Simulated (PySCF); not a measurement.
cis-[Cr(NH3)2(CN)4]- holds Cr(III), d3, at total charge -1. The structure is a PBE0-D3(BJ)/def2-SVP geometry optimised for multiplicity 4; coordination octahedral, point group C1, metal–donor distances 2.03–2.15 Å.

```
17

Cr    0.000    0.000    0.000
N     2.136   -0.088    0.006
H     2.625    0.791    0.165
H     2.390   -0.740    0.747
H     2.428   -0.475   -0.890
C    -2.027    0.097    0.001
N    -3.173    0.318   -0.002
N    -0.073    2.144    0.001
H     0.324    2.564    0.840
H     0.318    2.559   -0.843
H    -1.081    2.312    0.003
C     0.111   -2.023    0.000
N     0.301   -3.174    0.003
C     0.191    0.198    2.057
N     0.469    0.483    3.154
C     0.186    0.196   -2.057
N     0.470    0.467   -3.157
```

Method (PySCF 2.14, density fitting): CASSCF(3,5) with orbitals averaged over the states of highest spin, strongly contracted NEVPT2 on the averaged canonical orbitals; basis x2c-TZVPall on the metal, x2c-SVPall elsewhere; spin-free X2C; IEF-PCM dichloromethane; spin-orbit coupling by state interaction with the mean-field operator over all roots.

(1) What is the ground state?

(2) Where do the spin-allowed transitions within the shell lie?

(3) Which is the lowest state of another spin?

(4) What ligand-field parameters describe the result?

(5) What magnetic behaviour follows?

NEVPT2 lifts 4T2g-like from 21023 to 24994 cm⁻¹; on the d shell alone it tends to overshoot states that fill the eg-type orbitals. NEVPT2 on the d shell alone tends to put d–d bands too high for such charged or covalently bound ions.

The job took 50 s on one thread of Arm Neoverse N1 (shared host), with 218 basis functions and a peak of 0.7 GiB, launched as `OMP_NUM_THREADS=1 python lf_run.py task.json out`.

## Answers

(1) 4A2g-like (S = 3/2, orbital degeneracy 1), with 3.0 electrons in the lower (t2g-type) set and 0.0 in the upper (eg-type) set, by NEVPT2.

(2) By NEVPT2, the lowest six: 4T2g-like at 24994 cm⁻¹ (400 nm); 4T2g-like at 25764 cm⁻¹ (388 nm); 4T2g-like at 25949 cm⁻¹ (385 nm); 4T1g-like at 33244 cm⁻¹ (301 nm); 4T1g-like at 33916 cm⁻¹ (295 nm); 4T1g-like at 34559 cm⁻¹ (289 nm). The strongest, at 33916 cm⁻¹, has f = 1.9e-04.

(3) 2Eg-like at 16608 cm⁻¹ by NEVPT2; CASSCF alone puts it at 18933 cm⁻¹ above the same ground state.

(4) At CASSCF level (the NEVPT2 levels don't fit a ligand-field model well): orbital energies 0, 82, 313, 20610, 21746 cm⁻¹; 10Dq = 21046 cm⁻¹ (difference of the means of the two sets); B = 978 cm⁻¹; C = 3730 cm⁻¹; B over its free-ion value at the same level 0.847; rms of the fit 374 cm⁻¹; ζ = 253 cm⁻¹ (free ion 278).

(5) The ground multiplet follows a spin Hamiltonian with S = 3/2, g = 1.980, 1.980, 1.981, D = 0.15 cm⁻¹, E/|D| = 0.23 (spin-orbit part alone); the lowest levels hold 100 % of the spin-free ground state. μeff is 3.85 μB at 300 K and 3.84 μB at 10 K; the spin-only value is 3.88 μB.
